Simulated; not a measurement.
Geometry optimisation, RKS PBE/def2-SVP.

Input file:

```yaml
crystal:
  periodic: [false, false, false]
  atoms:
    - { symbol: Ta, position_ang: [0.0, 0.0, 0.0] }
    - { symbol: F, position_ang: [2.28, 0.0, 0.0] }
    - { symbol: "N", position_ang: [0.0, 0.0, 2.16] }
    - { symbol: H, position_ang: [-0.2456, -0.8845, 2.69] }
    - { symbol: H, position_ang: [0.2456, 0.8845, 2.69] }
    - { symbol: "N", position_ang: [0.0, 0.0, -2.16] }
    - { symbol: H, position_ang: [-0.6116, -0.6845, -2.69] }
    - { symbol: H, position_ang: [0.6116, 0.6845, -2.69] }
    - { symbol: O, position_ang: [-1.01, 1.7493, 0.0] }
    - { symbol: H, position_ang: [-1.4859, 1.8638, 0.8834] }
    - { symbol: "N", position_ang: [-1.08, -1.8706, 0.0] }
    - { symbol: H, position_ang: [-1.8056, -2.0636, 0.7482] }
    - { symbol: H, position_ang: [-0.8844, -2.5955, -0.7482] }
    - { symbol: S, position_ang: [0.8829, -2.249, 1.4151] }
    - { symbol: H, position_ang: [0.0982, -3.3559, 1.0702] }
    - { symbol: H, position_ang: [2.1101, -1.0903, 0.686] }
basis:
  gaussian: { orbitals: def2-SVP }
hamiltonian:
  xc: pbe
relax:
  f_tol: 0.15
  max_steps: 25
  restrain:
    - { distance: [0, 13], at: 2.5, k: 30.0 }
    - { distance: [15, 1], at: 0.92, k: 30.0 }
    - { distance: [0, 1], at: 3.13, k: 30.0 }
    - { distance: [15, 13], at: 2.6, k: 30.0 }
output:
  orbitals: {}
```

Launched with:

```bash
$ dft run input.yaml --threads 4 --pin off --max-ram 5120MiB --backend cpu --events-out ev --progress --plain --runs-dir out
```

**Question.** Where does it end, and by what steps?

**Answer.** The run ended unconverged. The restraints hold the end off the free minimum; the threshold counts their pulls, which the force column leaves out. Restrained pairs: Ta1–S14 (2.80 → 2.51 Å), F2–H16 (1.30 → 0.94 Å), Ta1–F2 (2.28 → 3.13 Å), S14–H16 (1.84 → 2.59 Å). After 24 steps the energy has fallen by 4.900 eV (the restraints' own energy left out); H8 moved furthest, 1.98 Å.

```
step  energy less start (eV)  largest force component (eV/Å)  accepted
   0                  0.0000                           3.335       yes
   1                 -0.7253                           2.904       yes
   2                 -1.0653                           3.761       yes
   3                 -1.9862                           2.605       yes
   4                 -2.9098                           1.337       yes
   5                 -3.6368                           1.180       yes
   6                 -4.0169                           0.776       yes
   7                 -4.2466                           0.852       yes
   8                 -4.4100                           0.763       yes
   9                 -4.5381                           0.742       yes
  10                 -4.6411                           0.556       yes
  11                 -4.7211                           0.620       yes
  12                 -4.7813                           0.696       yes
  13                 -4.7951                           0.727        no
  14                 -4.8081                           0.720       yes
  15                 -4.8287                           0.542       yes
  16                 -4.8371                           0.557       yes
  17                 -4.8476                           0.361       yes
  18                 -4.8262                           0.910        no
  19                 -4.8642                           0.412       yes
  20                 -4.8687                           0.462       yes
  21                 -4.8651                           0.729        no
  22                 -4.8792                           0.544       yes
  23                 -4.8882                           0.662       yes
  24                 -4.8996                           0.708       yes
```

```xyz
16
Properties=species:S:1:pos:R:3
Ta -0.402 -0.584 0.229
F 2.398 0.815 0.219
N -0.178 -0.118 2.195
H 0.220 -0.754 2.897
H 0.030 0.847 2.480
N 0.370 -0.769 -1.623
H -0.066 -0.207 -2.369
H 1.338 -0.981 -1.910
O -0.876 1.281 -0.076
H -1.664 1.687 0.330
N -2.103 -1.581 0.159
H -2.690 -1.764 0.979
H -2.477 -2.058 -0.669
S 1.317 -2.268 0.945
H 1.294 -3.080 -0.150
H 2.595 -0.078 0.420
```

Time of the run: 41 s on 4 threads of Intel(R) Xeon(R) 6975P-C (Granite Rapids), with other jobs on the host, peak memory 0.28 GiB.
